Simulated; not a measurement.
Start from `CC1=CC(C)=[O+][Sn-]([Cl])[O]1` and change one atom or group to get `CC1=CC(C)=[O+][Sn-]([OH])[O]1`.

PBE0-D4/def2-TZVP geometries, multiplicity 1. Each molecule was computed in one conformer, which needn't be the lowest.

Elements past krypton have def2 core potentials.

| property | `CC1=CC(C)=[O+][Sn-]([Cl])[O]1` |
| --- | --- |
| size of the dipole moment (PBE/def2-TZVPP) / D | 3.80 |
| HOMO–LUMO gap (ωB97M-V/def2-TZVPP) / eV | 9.42 |
| HOMO energy (B3LYP/def2-TZVPP) / eV | -6.96 |
| LUMO energy (B3LYP/def2-TZVPP) / eV | -2.04 |
| HOMO–LUMO gap (PBE0/def2-TZVPP) / eV | 5.30 |
| HOMO energy (ωB97M-V/def2-TZVPP) / eV | -9.22 |

(1) What does the change do to each property? (Estimate.)

## Answers

(1) The calculation gave: 
```tsv
property	`CC1=CC(C)=[O+][Sn-]([OH])[O]1`	shift
size of the dipole moment (PBE/def2-TZVPP) / D	3.68	-0.12
HOMO–LUMO gap (ωB97M-V/def2-TZVPP) / eV	9.56	0.14
HOMO energy (B3LYP/def2-TZVPP) / eV	-6.83	0.13
LUMO energy (B3LYP/def2-TZVPP) / eV	-1.86	0.18
HOMO–LUMO gap (PBE0/def2-TZVPP) / eV	5.35	0.05
HOMO energy (ωB97M-V/def2-TZVPP) / eV	-9.15	0.07
```

With PBE0 the HOMO rises by 0.13 eV and the LUMO rises by 0.18 eV, so the gap widens by about 0.05 eV. PBE moves the HOMO by 0.17 eV and ωB97M-V by 0.07 eV. Dipoles are sizes alone; their direction can turn.

B3LYP here is the variant with VWN-RPA as its local correlation; programs differ in this.

Positive LUMOs are unbound, so they and the gaps depend on the basis.

Wall times of runs on species here (16 to 17 atoms): wB97M-V/def2-TZVPP single point (2 runs), 10 to 13 s each; B97M-V/def2-TZVPP single point (2 runs), 7.5 to 16 s each; PBE0-D4/def2-TZVPP single point (2 runs), 6 to 18 s each; PBE0-D4/def2-TZVP relaxation (2 runs), 41 s to 1.8 min each. They ran on one NVIDIA H100 GPU, with 4 to 5 threads of AMD EPYC 7R13. The hosts and some GPUs were shared, and the program was a development build.
